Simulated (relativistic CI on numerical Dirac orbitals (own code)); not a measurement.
Calculated at this level of theory: Dirac-Coulomb-Breit CI, orbitals from a KLI potential per configuration, model QED (radiative potential, 1s self-energy scaled to tabulated hydrogen-like ionisation energies up to Z = 110 and extrapolated), unscaled Slater integrals (own radial code, finite nucleus).

The strongest absorption lines from the ground level of an ion, among the configurations computed and to levels below about 5610 eV (vacuum wavelength in nm, gf): 0.22969 (0.71), 0.22976 (0.55), 0.23024 (0.37), 0.23035 (0.65), 0.23096 (0.19), 0.93010 (1.7), 0.94765 (1.8), 0.99688 (0.45).

(1) Which ion is it?
A. Og XCIII
B. Og XCV
C. Ds LXXXVII
D. No LXXIX

Answers

(1) B. Og XCV has 24 electrons and the ground level 3s2.3p6.3d6 3F_4; the strongest line goes to 3s2.3p5.3d7 3F°_4. The pattern of lines fixes the number of electrons, and along that sequence the line energies rise steadily with the charge (about as its square where n changes within one kind of shell, about linearly where n is kept but much faster in heavy ions where fine structure, which grows about as Z⁴, sets the gap, and irregularly where shells cross), which fixes Z. Configurations outside the model, such as inner-shell arrays, can give stronger lines. At this charge energies of transitions that change n are usually good to better than 1 %, and those within a shell (Δn = 0) to a few per cent.

LS names give the leading component of a level, which can be under half, so a name can repeat, a term be missing and a line seem to break the LS rules.

Run time: the calculation behind this took 2.7 s of wall time on one thread (processor not recorded).
